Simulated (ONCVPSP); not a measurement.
LDA (Perdew-Wang 92) ONCV dataset for Xe (Z = 54), fully relativistic all-electron reference.

ONCVPSP 4.0.1 was run on this input:

```
# ATOM AND REFERENCE CONFIGURATION
# atsym  z   nc   nv     iexc    psfile
  Xe 54.00    7    4  -001012      upf
#
#   n    l    f
    1    0    2.00
    2    0    2.00
    2    1    6.00
    3    0    2.00
    3    1    6.00
    3    2   10.00
    4    0    2.00
    4    1    6.00
    4    2   10.00
    5    0    2.00
    5    1    6.00
#
# PSEUDOPOTENTIAL AND OPTIMIZATION
# lmax
    2
#
#   l,   rc,      ep,       ncon, nbas, qcut
    0    1.65    0.00    4    9    4.50
    1    1.25    0.00    4    8   13.90
    2    0.90    0.00    3    6   12.60
#
# LOCAL POTENTIAL
# lloc, lpopt,  rc(5),   dvloc0
    2    5    0.90    0.00
#
# VANDERBILT-KLEINMAN-BYLANDER PROJECTORs
# l, nproj, debl
    0    2    1.30
    1    2    1.70
    2    0    2.00
#
# MODEL CORE CHARGE
# icmod, fcfact, rcfact
    3    5.75    1.55
#
# LOG DERIVATIVE ANALYSIS
# epsh1, epsh2, depsh
   -7.00    5.00    0.04
#
# OUTPUT GRID
# rlmax, drl
    6.00    0.01
#
# TEST CONFIGURATIONS
# ncnf
    4
# nvcnf
#   n    l    f
    4
    4    1    6.00
    4    2   10.00
    5    0    2.00
    5    1    5.00
#
    4
    4    1    6.00
    4    2   10.00
    5    0    2.00
    5    1    4.00
#
    4
    4    1    6.00
    4    2   10.00
    5    0    2.00
    5    1    3.00
#
    4
    4    1    6.00
    4    2    9.00
    5    0    2.00
    5    1    6.00
#
```

Command:

```bash
oncvpspr.x < Xe.dat > Xe.out
```

Output (shortened: citation, most of the input echo, consistency checks and plot data are left out):

```
ONCVPSP  (Optimized Norm-Conservinng Vanderbilt PSeudopotential)
relativistic version 4.0.1

#   n    l    f        energy (Ha)
    1    0    2.00    -1.2608560D+03
    2    0    2.00    -1.9619624D+02
    2    1    6.00    -1.7250204D+02    -1.8441610D+02
    3    0    2.00    -4.0113650D+01
    3    1    6.00    -3.2947025D+01    -3.5208895D+01
    3    2   10.00    -2.3805802D+01    -2.4284374D+01
    4    0    2.00    -7.2312538D+00
    4    1    6.00    -5.0387037D+00    -5.4939332D+00
    4    2   10.00    -2.1522834D+00    -2.2256362D+00
    5    0    2.00    -7.3336955D-01
    5    1    6.00    -2.9376283D-01    -3.4038675D-01

Reference configufation results
  iterations    21
  all-electron total energy (Ha)   -7.44432591D+03

Begin loop to  construct optimized pseudo wave functions
and semi-local pseudopoentials for all angular momenta

   Wellstate for l =  0  n =  6 kap= -1
     eigenvalue =   0.5666
     asymptotic potential =   1.0666
     half-point radius =  3.6606

Calculating optimized projector #   1

 for l=   0

    Fraction of norm inside rc  0.406574
    Optimizing pswf for qcut=   4.50 a_B^-1,  ecut=  10.11 Ha
    Residual kinetic energy error=  6.10D-04 Ha
 ERROR pspot:  first pseudo wave function has node,          program will stop
 ERROR pspot: try changing psp parameters for this l
```

The run stopped because the optimised pseudo-wave of the first projector has a node, so the radial equation cannot be inverted for a potential.

The run took about 0.34 s on one core of a shared server CPU.
